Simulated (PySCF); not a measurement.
A survey of ²⁹Si NMR shifts

PySCF 2.14.0 with density-fitted response routines calculation with GIAO PBE0/pcSseg-1 shieldings and coordinates at the GFN2-xTB level; non-relativistic Hamiltonian, no solvent model, equivalent nuclei averaged, a single conformation.

Shieldings were converted by a linear fit to measured shifts: ²⁹Si: δ = 279.94 − 0.822σ (rms 8.9 ppm, 72 shifts, 25.8 ppm with the 6 outliers that the fit left out vs TMS, solution or neat liquid). A few per cent of atoms miss by over 2 rms, more outside the fitted compound classes.

Task: Give the ²⁹Si shifts of `[H]/N=C(\C[SiH3])CCS[SiH3]`, `F/C=C(\[SiH3])C[SiH3]`.

Result: 
| compound | environment | δ (ppm) |
| --- | --- | --- |
| [H]/[N:1]=[C:2](\[CH2:3][SiH3:4])[CH2:5][CH2:6][S:7][SiH3:8] | Si8: silicon bonded to S, 3 H | -52.0 |
| [H]/[N:1]=[C:2](\[CH2:3][SiH3:4])[CH2:5][CH2:6][S:7][SiH3:8] | Si4: silicon bonded to C, 3 H | -59.9 |
| [F:1]/[CH:2]=[C:3](\[SiH3:4])[CH2:5][SiH3:6] | Si6: silicon bonded to C, 3 H | -62.9 |
| [F:1]/[CH:2]=[C:3](\[SiH3:4])[CH2:5][SiH3:6] | Si4: silicon bonded to C, 3 H | -71.5 |

Task: Order these by ²⁹Si shift, lowest first.
A. C#CC#CC[Si@@H](P)OCC
B. C[Si](Cl)(Cl)Cl
C. N#CC(C#N)C[SiH3]

Result: C (-70.1 ppm, silicon bonded to C, 3 H), A (-4.4 ppm, silicon bonded to C, O, P, H), B (18.2 ppm, silicon bonded to C, 3 Cl).

Run times: 5 timed runs behind this (PBE0/pcSseg-1 NMR shielding; inputs of 8 to 21 atoms) took 7.6 to 70 s of wall time each (median 34 s), on one thread of various Arm Neoverse processors (where recorded). Some hosts were shared with other jobs.
